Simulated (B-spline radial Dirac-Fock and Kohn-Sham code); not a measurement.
**Core and valence levels of Bk⁷⁺**

System: berkelium as Bk⁷⁺, [Rn] 5f4; nuclear rms radius 5.8153 fm (A = 247).

Level of theory: ΔSCF Dirac-Fock with Breit, self-energy and vacuum polarisation, finite nucleus, configuration average; a radial finite-basis atomic code. The model has no electron correlation. Energies are counted from the vacuum level.

All terms are in eV, carry their sign (relaxation lowers the binding energy) and add up to the binding energy; ⟨r⟩ is the mean radius of the orbital in the initial state.

```tsv
subshell	−ε (Koopmans)	relaxation	Gaunt	retardation	QED	binding energy	⟨r⟩ (bohr)
K	132661.7	-106.96	-640.89	62.40	-309.85	131666.4	0.013
L1	25575.3	-62.75	-80.20	6.37	-53.09	25385.7	0.052
L2	24686.2	-69.03	-134.55	12.24	-5.57	24489.3	0.042
L3	19685.2	-61.77	-82.72	20.32	-7.24	19553.8	0.053
M1	6737.1	-34.52	-16.22	1.32	-12.45	6675.2	0.136
M2	6331.7	-36.28	-27.05	1.97	-1.68	6268.6	0.127
M3	5152.4	-32.31	-16.10	4.18	-1.98	5106.2	0.147
M4	4522.3	-36.25	-12.00	1.19	0.85	4476.1	0.126
M5	4292.3	-34.98	-8.44	1.30	0.29	4250.5	0.132
N1	1897.4	-15.12	-3.81	0.31	-3.36	1875.5	0.293
N2	1710.4	-15.35	-6.47	0.44	-0.36	1688.6	0.291
N3	1390.8	-13.32	-3.44	1.02	-0.46	1374.6	0.327
N4	1094.8	-13.73	-2.02	0.16	0.27	1079.5	0.322
N5	1036.8	-13.15	-1.15	0.20	0.13	1022.8	0.333
N6	646.5	-14.22	0.04	-0.12	0.26	632.5	0.318
N7	631.0	-13.91	0.44	-0.11	0.20	617.6	0.323
O1	529.6	-5.24	-0.85	0.06	-0.86	522.7	0.603
O2	451.2	-5.01	-1.44	0.08	-0.06	444.8	0.623
O3	370.4	-4.10	-0.67	0.23	-0.08	365.8	0.697
O4	251.1	-3.57	-0.24	0.01	0.08	247.4	0.763
O5	238.6	-3.33	-0.06	0.02	0.05	235.2	0.788
O6,7	110.8	-1.97	0.18	-0.03	0.05	109.0	1.014
P1	160.0	-0.83	-0.18	0.01	-0.20	158.8	1.255
P2	131.3	-0.77	-0.29	0.01	-0.01	130.2	1.344
P3	113.1	-0.53	-0.13	0.05	-0.01	112.5	1.505
```

For the deepest level, K (1s), the Breit terms make up -0.439 % of the binding energy, QED -0.235 % and orbital relaxation -0.081 %.

Spin-orbit splittings: 2p 4935.5 eV, 3p 1162.4 eV, 3d 225.6 eV, 4p 314.0 eV, 4d 56.64 eV, 4f 14.90 eV, 5p 79.01 eV, 5d 12.19 eV.

Values without a named source are computed, but for edge energies of neutral atoms, which are taken from tables.
